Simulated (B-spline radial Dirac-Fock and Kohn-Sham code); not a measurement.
Core-hole lifetimes of Ac

System: atomic actinium, configuration [Rn] 6d2 7s1 (an excited configuration).

The run's input, task.json:

```json
{"items": [{
  "Z": 89,
  "q": 0,
  "cfg": [[1, 0, 2], [2, 0, 2], [2, 1, 6], [3, 0, 2], [3, 1, 6], [3, 2, 10], [4, 0, 2], [4, 1, 6], [4, 2, 10], [4, 3, 14], [5, 0, 2], [5, 1, 6], [5, 2, 10], [6, 0, 2], [6, 1, 6], [6, 2, 2], [7, 0, 1]],
  "A": 227,
  "rrms": 5.6697,
  "do": ["binding", "quiet", "decay"],
  "holes": ["K", "L1", "L2", "L3", "M1", "M2", "M3", "M4", "M5", "N1", "N2", "N3", "N4", "N5", "N6", "N7"]
}]}
```

Command: `python xray_run.py task.json out`

Level of theory: independent-particle rates on relativistic LDA orbitals of the hole state (multipoles up to L = 3, Coulomb Auger matrix elements, transition energies from Dirac-Fock); a radial finite-basis atomic code.

Partial widths are in eV. Coster-Kronig decay leaves a hole in the same principal shell; its rates are the weakest part of the model, often 1.5 to 2.5 times too large and more for N holes. Holes without an open Auger channel, or with an unreliable SCF state, are not listed.

```csv
hole,radiative,Auger,Coster-Kronig,total,fluorescence yield,lifetime (fs)
K (1s),79.5,1.95,0,81.4,0.976,0.00808
L1 (2s),2.07,2.19,11.3,15.5,0.133,0.0424
L2 (2p1/2),3.58,3.08,0.834,7.50,0.478,0.0878
L3 (2p3/2),3.06,4.42,0,7.48,0.409,0.0880
M1 (3s),0.0936,1.55,17.6,19.2,0.00488,0.0343
M2 (3p1/2),0.103,1.66,12.6,14.4,0.00717,0.0458
M3 (3p3/2),0.114,2.24,8.83,11.2,0.0102,0.0589
M4 (3d3/2),0.143,3.04,0.213,3.40,0.0420,0.194
M5 (3d5/2),0.133,3.24,0,3.37,0.0393,0.195
N1 (4s),0.00495,0.372,13.5,13.9,0.000356,0.0474
N2 (4p1/2),0.00643,0.403,13.0,13.5,0.000478,0.0489
N3 (4p3/2),0.00455,0.450,8.94,9.40,0.000484,0.0701
N4 (4d3/2),0.00332,0.563,5.58,6.15,0.000540,0.107
N5 (4d5/2),0.00262,0.643,5.71,6.35,0.000412,0.104
N6 (4f5/2),8.25e-05,0.114,0,0.114,0.000725,5.78
N7 (4f7/2),7.54e-05,0.120,0,0.120,0.000626,5.47
```

Values without a named source are computed, but for edge energies of neutral atoms, which are taken from tables.
